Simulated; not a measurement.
Values are calculated unless marked as measured or tabulated.
All-electron atom: Re in [Xe] 4f14 5d5 6s2. Level of theory: scalar-relativistic Kohn-Sham, PBEsol, spin-unpolarised, spherical densities, finite nucleus; Fermi nuclear charge, rms radius 5.3698 fm (a radial shooting solver on a logarithmic mesh with Libxc functionals).

Local quantities along the radius. ELF = 1/(1 + alpha^2) is the electron localisation function; alpha = (tau - tau_W)/tau_unif compares the Pauli kinetic energy density with that of the uniform gas; r v_xc is r times the local exchange-correlation potential (hartree bohr). tau is taken from the large components.

r (bohr)    ELF    alpha   r v_xc
0.001053  0.999  0.02346  -0.1180
0.001427  0.999  0.02534  -0.1404
0.001949  0.999  0.02857  -0.1711
0.002642  0.999  0.03379  -0.2091
0.003581  0.998  0.04262  -0.2551
0.004853  0.997  0.05834  -0.3083
0.006577  0.992  0.08860  -0.3663
0.008913  0.977   0.1530  -0.4238
0.01218   0.912   0.3105  -0.4742
0.0165    0.684   0.6800  -0.5084
0.02237   0.381    1.275  -0.5348
0.03031   0.369    1.308  -0.6027
0.04108   0.619   0.7838  -0.7419
0.05568   0.742   0.5899  -0.8621
0.07546   0.550   0.9045  -0.8993
0.1031    0.349    1.367  -0.9314
0.1397    0.620   0.7821   -1.128
0.1893    0.691   0.6686   -1.216
0.2566    0.297    1.540   -1.101
0.3478    0.510   0.9793   -1.287
0.4713    0.711   0.6383   -1.448
0.6439    0.464    1.074   -1.297
0.8727    0.369    1.309   -1.171
1.183     0.578   0.8540   -1.162
1.603     0.437    1.135   -1.034
2.172     0.291    1.559  -0.9067
2.944     0.385    1.264  -0.8383
4.022     0.393    1.242  -0.6722
5.451     0.180    2.134  -0.4371
7.387     0.021    6.801  -0.2944
10.01     0.000    47.51  -0.1178

On this mesh the ELF has minima near r = 0.026, 0.10, 0.26, 0.75, 2.2 bohr, which separate the shells, and maxima near 0.056 (0.74), 0.16 (0.72), 0.47 (0.71), 1.2 (0.58), 3.4 (0.42).

Self-consistent cycle (total energy in hartree, residual of the potential): 1: -16678.32126, 8e+00; 2: -16683.85268, 3e+00; 3: -16684.61387, 8e-01; 4: -16684.56250, 5e-01; 5: -16684.58861, 5e-02; 6: -16684.59117, 3e-02; 7: -16684.59140, 3e-02; 8: -16684.59155, 1e-03; 9: -16684.59155, 5e-04; 10: -16684.59155, 1e-05; 11: -16684.59155, 8e-06; 12: -16684.59155, 2e-06; 13: -16684.59155, 2e-08; 14: -16684.59155, 1e-08.

Run time: the calculation behind this took 0.2 s on one thread (processor not recorded).
